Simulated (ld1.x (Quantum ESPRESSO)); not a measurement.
# europium: TM pseudisation with PBE, scalar-relativistic reference atom.

ld1.x (Quantum ESPRESSO) 7.5 was run on this input:

```
&input
   title='Eu', zed=63., rel=1, dft='PBE', iswitch=3,
   config='[Xe] 4f7 5d0 6s0 6p0',
   nld=4, rlderiv=1.95, eminld=-13.0, emaxld=5.0, deld=0.04
 /
 &inputp
   pseudotype=2, tm=.true., lloc=2,
   nlcc=.true., rcore=0.30,
   file_pseudopw='Eu.UPF', file_wfcaegen='ae.wfc', file_wfcncgen='nc.wfc', file_beta='beta', file_chi='chi'
 /
4
5S  1  0   2.00   0.00  1.40  1.40  0.0
5P  2  1   6.00   0.00  1.80  1.80  0.0
4F  4  3   7.00   0.00  0.75  0.75  0.0
4D  3  2  10.00   0.00  0.30  0.30  0.0
 &test
   configts(1)='4d10 4f7 5s2 5p6 5d0 6s0 6p0'
 /
```

Command:

```bash
ld1.x < Eu.in > Eu.out
```

The program printed (shortened: banner, matrices, multipoles, cross overlaps and the repeated all-electron block are left out):

```
[... start of the log left out ...]
       r < 0.30 : rho core = a sin(br)/r    a= 287.78  b=   8.38

      Integrated core pseudo-charge :  22.09

      Wfc   5S  rcut= 1.394  Using Troullier-Martins method

      Wfc   5P  rcut= 1.789  Using Troullier-Martins method

      Wfc   4F  rcut= 0.746  Using Troullier-Martins method

       Warning: n=3, l=2 expected 0 nodes, found 1
       Setting wfc to zero for this iteration
       (This warning will only be printed once per wavefunction)

     ------------------- End of pseudopotential generation -------------------

     Computing logarithmic derivative in   1.94087

       Warning: n=4, l=3 expected 0 nodes, found 1
       Setting wfc to zero for this iteration
       (This warning will only be printed once per wavefunction)

       Warning: n=1, l=0 expected 0 nodes, found 3
       Setting wfc to zero for this iteration
       (This warning will only be printed once per wavefunction)

       Warning: n=2, l=1 expected 0 nodes, found 2
       Setting wfc to zero for this iteration
       (This warning will only be printed once per wavefunction)

 %%%%%%%%%%%%%%%%%%%%%%%%%%%%%%%%%%%%%%%%%%%%%%%%%%%%%%%%%%%%%%%%%%%%%%%%%%%%%%
     Error in routine run_pseudo (1):
     Errors in PS-KS equation
 %%%%%%%%%%%%%%%%%%%%%%%%%%%%%%%%%%%%%%%%%%%%%%%%%%%%%%%%%%%%%%%%%%%%%%%%%%%%%%

     stopping ...
```

The run stopped because the pseudo-atom solver did not find the valence states with the expected number of nodes, which is the usual sign of a ghost state.

The run took about 0.73 s on one core of a shared server CPU.
